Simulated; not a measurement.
Ideal-gas functions of `FBB([SiH3])Br` at 600 K and 1 bar, from a frequency run at PBE0-D4/def2-TZVP.

Molar mass 152.64 g/mol, point group C1 (symmetry number 1), electronic degeneracy 1, moments of inertia 243.421, 308.554, 527.495 u Å². Harmonic wavenumbers (cm⁻¹, unscaled): 18, 65, 119, 141, 169, 322, 435, 545, 619, 728, 869, 902, 928, 939, 941, 1109, 1336, 2200, 2216, 2232, 2560.

Use S(trans) = R[1.5 ln M + 2.5 ln T − 1.1517]; rotational temperatures θ = 24.2544 K / I; S(rot) = R[ln(√π/σ · √(T³/θAθBθC)) + 1.5]; for each mode x = 1.438777 ν̃/T, S = R[x/(eˣ − 1) − ln(1 − e⁻ˣ)] and H = RT x/(eˣ − 1); 1 cm⁻¹ = 0.0119627 kJ/mol; R = 8.31446 J/(mol·K).

Problem. By hand: the entropy, in J/(mol·K).

Solution. Translation 186.1. Rotation: θ = 0.0996, 0.0786, 0.046 K, giving 130.0. Vibration, mode by mode: 34.45, 23.78, 18.77, 17.37, 15.88, 10.67, 8.33, 6.66, 5.75, 4.66, 3.57, 3.35, 3.19, 3.13, 3.11, 2.27, 1.47, 0.27, 0.26, 0.25, 0.13, in all 167.3. Electronic 0.0. Sum 483.4 J/(mol·K).

Problem. By hand: H − E and G − E in kJ/mol, counted from the electronic energy.

Solution. Zero-point energy ½ × 19393 × 0.0119627 = 116.0; thermal vibration 43.6; translation, rotation and pV give 4 RT = 20.0. H − E = 179.6 kJ/mol, and G − E = 179.6 − 600 × 483.4/1000 = -110.4 kJ/mol.

Vibration gives 35 % of the entropy, 94.4 J/(mol·K) of it from the modes under 150 cm⁻¹: soft modes count most, and the harmonic formula is weakest for them. The sum counts one conformer and one mirror image; others add a mixing term.

Wall times of runs on this molecule (9 atoms): PBE0-D4/def2-TZVP relaxation, 41 s; PBE0-D4/def2-TZVP vibrational analysis, 3 min. They ran on 4 threads (processor not recorded). The program was a development build.
